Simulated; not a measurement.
All-electron atom: Np XL in [Kr] 4d10 4f8. Method: Dirac Kohn-Sham, exchange-only PBE, spin-unpolarised, spherical densities, finite nucleus; open shells fill j = l - 1/2 first; Fermi nuclear charge, rms radius 5.7436 fm; computed with a radial shooting solver on a logarithmic mesh with Libxc functionals.

Normalised radial functions P(r) = r R(r) (large component), r in bohr:

```
   r/bohr * 4s1/2, o 4p3/2, + 4d3/2 (the largest magnitude, 2.16, reaches the edge; | marks zero, & curves that meet)
 0.001417                             &    *
 0.001802                             &    *
  0.00229                             &     *
 0.002911                             +o     *
 0.003701                             +o     *
 0.004705                             +o      *
 0.006029                             + o    *
 0.007665                             +  o   *
 0.009744                             +   o*
  0.01239                             |+ *  o
  0.01575                            *|+     o
  0.02002                        *    | +      o
  0.02565                    *        |  +       o
  0.03261                  *          |    +     o
  0.04146                  *          |       +o
   0.0527                       *     |    o     +
    0.067                           o | *           +
  0.08517                   o         |           *  +
   0.1083              o              |            +  *
   0.1387                o            |     +     *
   0.1764                       +  *o |
   0.2242          *+                 |            o
    0.285  *  +                       |                       o
   0.3624      &                      |                       o
   0.4606              + *            |               o
   0.5903                      +  *   |      o
   0.7504                           +*| o
    0.954                             &
```

4s1/2: eigenvalue -2800.8 eV, 3 radial nodes at r = 0.0152, 0.0633, 0.170 bohr, <r> = 0.305 bohr, 90 % of the charge inside 0.435 bohr. 4p3/2: eigenvalue -2372.7 eV, 2 radial nodes at r = 0.0624, 0.182 bohr, <r> = 0.334 bohr, 90 % of the charge inside 0.479 bohr. 4d3/2: eigenvalue -2119.4 eV, 1 radial node at r = 0.157 bohr, <r> = 0.325 bohr, 90 % of the charge inside 0.477 bohr.

Time and hardware: the run behind this took 0.11 s of wall time on one thread (processor not recorded).
